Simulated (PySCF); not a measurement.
Identify the unknown among the candidates.

All candidates are C11H9N.

- 1H NMR: chemical shifts (computed TMS as zero) by class: 9.06 (2 H), 7.84 (2 H), 7.82 (2 H), 7.76 (1 H), 7.51 (2 H) ppm [GIAO PBE0/pcSseg-1]
- Rotational structure: rotational constants A, B, C: 2.977, 0.552, 0.485 GHz [GFN2-xTB]
- NMR, other nuclei: isotropic shieldings of nuclei other than C and H, by class: -88 (1 N) ppm [GIAO PBE0/pcSseg-1]
- 13C NMR: chemical shifts (computed TMS as zero) by class: 156.3 (2 C), 155.9 (1 C), 146.8 (1 C), 134.7 (2 C), 134.3 (1 C), 133.7 (2 C), 127.2 (2 C) ppm [GIAO PBE0/pcSseg-1]
- Dipole: 2.72 D [PBE0/pcSseg-1]

The electronic properties come from PySCF, for the isolated species, density fitting. Levels stand in brackets. Isolated species at its GFN2-xTB geometry (one conformer only). NMR classes are plain means over equivalent atoms (diastereotopic ones count apart unless rotation or inversion swaps them), as if these changed places fast.

Question: Which candidate is it?
A. `c1ccc(-c2ccccn2)cc1`
B. `c1ccc(-c2cccnc2)cc1`
C. `CC#Cc1c(C)cccc1C#N`
D. `c1ccc(-c2ccncc2)cc1`
E. `C#C/C(C#N)=C/C=C(C=C)C=C`

Answer: D. It is `c1ccc(-c2ccncc2)cc1`. Numbering: `[cH:1]1[cH:2][cH:3][c:4](-[c:5]2[cH:6][cH:7][n:8][cH:9][cH:10]2)[cH:11][cH:12]1`. Its formula, C11H9N, gives 8 degrees of unsaturation: 2 rings and 6 π bonds in the structure found (Kekulé form). 11 carbons fall into 7 classes; from least to most shielded: aromatic CH next to a ring nitrogen [C7/C9] (156.3 ppm, 2 C), substituted aromatic carbon [C5] (155.9 ppm), substituted aromatic carbon [C4] (146.8 ppm), aromatic CH carbon [C2/C12] (134.7 ppm, 2 C), aromatic CH carbon [C1] (134.3 ppm), aromatic CH carbon [C3/C11] (133.7 ppm, 2 C), aromatic CH carbon [C6/C10] (127.2 ppm, 2 C). Hydrogen classes from least to most shielded: 2 H on 2 like atoms (aromatic CH next to a ring nitrogen), C7/C9 (9.06 ppm), 2 H on the ortho carbons, C3/C11 (7.84 ppm), 2 H on the meta carbons, C2/C12 (7.82 ppm), 1 H on the para carbon, C1 (7.76 ppm), 2 H on 2 aromatic CH carbons, C6/C10 (7.51 ppm). The other shieldings belong to: -88 ppm, pyridine-type nitrogen [N8]. The optimised geometry has point group C2 and is an asymmetric top.

The others, at the same levels:
- `C#C/C(C#N)=C/C=C(C=C)C=C` fails: it has 11 carbon classes against 7; its computed 13C shifts are 157.8 (1 C), 155.1 (1 C), 146.3 (1 C), 138.7 (1 C), 134.7 (1 C), 133.5 (1 C), 133.0 (1 C), 120.2 (1 C), 96.7 (1 C), 94.1 (1 C), 85.3 (1 C) ppm, 1H shifts are 7.66 (1 H), 7.01 (1 H), 6.88 (1 H), 6.82 (1 H), 6.30 (1 H), 6.09 (1 H), 5.99 (1 H), 5.98 (1 H), 3.08 (1 H) ppm and rotational constant A is 1.777 GHz (against 2.977 GHz).
- `c1ccc(-c2ccccn2)cc1` fails: it has 9 carbon classes against 7; its computed 13C shifts are 159.8 (1 C), 155.4 (1 C), 142.8 (1 C), 141.7 (1 C), 135.6 (1 C), 134.1 (2 C), 131.7 (2 C), 126.9 (1 C), 122.1 (1 C) ppm, 1H shifts are 9.03 (1 H), 8.99 (2 H), 8.17 (1 H), 8.02 (1 H), 7.77 (2 H), 7.66 (1 H), 7.30 (1 H) ppm and dipole moment is 1.77 D (against 2.72 D).
- `c1ccc(-c2cccnc2)cc1` fails: it has 9 carbon classes against 7; its computed 13C shifts are 154.8 (1 C), 154.5 (1 C), 145.3 (1 C), 143.0 (1 C), 140.6 (1 C), 134.7 (2 C), 133.6 (2 C), 133.4 (1 C), 128.3 (1 C) ppm, 1H shifts are 9.12 (1 H), 9.00 (1 H), 8.02 (1 H), 7.81 (2 H), 7.81 (2 H), 7.72 (1 H), 7.53 (1 H) ppm and dipole moment is 2.33 D (against 2.72 D).
- `CC#Cc1c(C)cccc1C#N` fails: it has 11 carbon classes against 7; its computed 13C shifts are 148.0 (1 C), 137.4 (1 C), 137.1 (1 C), 133.8 (1 C), 132.3 (1 C), 123.8 (1 C), 121.3 (1 C), 112.8 (1 C), 82.6 (1 C), 24.6 (1 C), 6.1 (1 C) ppm, 1H shifts are 7.74 (1 H), 7.62 (1 H), 7.47 (1 H), 2.56 (3 H), 2.47 (3 H) ppm and rotational constant A is 1.245 GHz (against 2.977 GHz).

Each candidate is one conformer, not necessarily the lowest. The conformers computed, where there is a choice (atom-mapped SMILES and torsion angles):
- `[cH:1]1[cH:2][cH:3][c:4](-[c:5]2[cH:6][cH:7][n:8][cH:9][cH:10]2)[cH:11][cH:12]1`: C3–C4–C5–C6 -139°
- `[CH:1]#[C:2]/[C:3]([C:4]#[N:5])=[CH:6]/[CH:7]=[C:8]([CH:9]=[CH2:10])[CH:11]=[CH2:12]`: C3–C6–C7–C8 177°, C7–C8–C9–C10 -165°, C7–C8–C11–C12 -135°
- `[cH:1]1[cH:2][cH:3][c:4](-[c:5]2[cH:6][cH:7][cH:8][cH:9][n:10]2)[cH:11][cH:12]1`: C3–C4–C5–C6 0°
- `[cH:1]1[cH:2][cH:3][c:4](-[c:5]2[cH:6][cH:7][cH:8][n:9][cH:10]2)[cH:11][cH:12]1`: C3–C4–C5–C6 -139°

Cost: 5 timed runs behind this (PBE0/pcSseg-1 NMR shielding; inputs of 21 atoms) needed 39 to 83 s of wall time each (median 57 s), on one thread of Arm Neoverse V1 or Arm Neoverse V2 (where recorded). Some hosts were shared, so the times are rough.
